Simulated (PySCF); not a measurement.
## Sound and unsound settings

Molecule: SMILES c1cccc(F)c1Cl, C$_{6}$H$_{4}$ClF; geometry GFN2-xTB.

Geometry:
```json
{"atom": "F1", "x (Å)": "1.159", "y (Å)": "-2.394", "z (Å)": "0.198"}
{"atom": "C2", "x (Å)": "0.558", "y (Å)": "-1.196", "z (Å)": "0.097"}
{"atom": "C3", "x (Å)": "-0.823", "y (Å)": "-1.141", "z (Å)": "0.043"}
{"atom": "C4", "x (Å)": "-1.449", "y (Å)": "0.088", "z (Å)": "-0.061"}
{"atom": "C5", "x (Å)": "-0.694", "y (Å)": "1.248", "z (Å)": "-0.111"}
{"atom": "C6", "x (Å)": "0.687", "y (Å)": "1.189", "z (Å)": "-0.056"}
{"atom": "C7", "x (Å)": "1.326", "y (Å)": "-0.038", "z (Å)": "0.049"}
{"atom": "Cl8", "x (Å)": "3.048", "y (Å)": "-0.129", "z (Å)": "0.120"}
{"atom": "H9", "x (Å)": "-1.384", "y (Å)": "-2.061", "z (Å)": "0.084"}
{"atom": "H10", "x (Å)": "-2.526", "y (Å)": "0.137", "z (Å)": "-0.103"}
{"atom": "H11", "x (Å)": "-1.182", "y (Å)": "2.207", "z (Å)": "-0.193"}
{"atom": "H12", "x (Å)": "1.280", "y (Å)": "2.089", "z (Å)": "-0.094"}
```

All runs: PySCF, non-relativistic, gas phase unless a solvent (IEF-PCM) is named; grid level 2, GIAOs and SCF threshold 1e-9 unless changed. The yardstick, PBE0/pcSseg-1, gives these isotropic shieldings σ (ppm, equivalent atoms averaged): F1 287.3, C6 49.5, C4 53.5, Cl8 757.5, H12 24.02, H10 24.24, H11 24.36.

**Question.** What do these inputs give? (1) solvent dichloromethane; KT2/Sadlej pVTZ; grid level 1; (2) PBE0/3-21G; conv 1e-06; aux def2-qzvpp-jkfit

**Answer.** 
| run | outcome | functions | wall time | F1 | C6 | C4 | Cl8 | H12 | H10 | H11 |
| --- | --- | --- | --- | --- | --- | --- | --- | --- | --- | --- |
| 1 | converged | 236 | 17 s | 289.5 | 71.9 | 76.3 | 759.2 | 23.61 | 23.92 | 24.08 |
| 2 | converged | 84 | 4.3 s | 309.3 | 91.3 | 94.4 | 839.4 | 25.92 | 25.95 | 26.08 |

Times are on 1 thread of an Arm Neoverse V2, shared host.

**Question.** Comment on the technical settings.

**Answer.** 
- Run 1: The functional and orbital basis and medium differ from the yardstick's, which in itself moves the values. Grid level 1 is coarse; it adds numerical noise and can break the equality of equivalent atoms.
- Run 2: The orbital basis differs from the yardstick's, which in itself moves the values. A loose SCF threshold (1e-06) leaves errors in the orbitals that response properties inherit. The other auxiliary basis adds little: it changes only the density-fitting error.
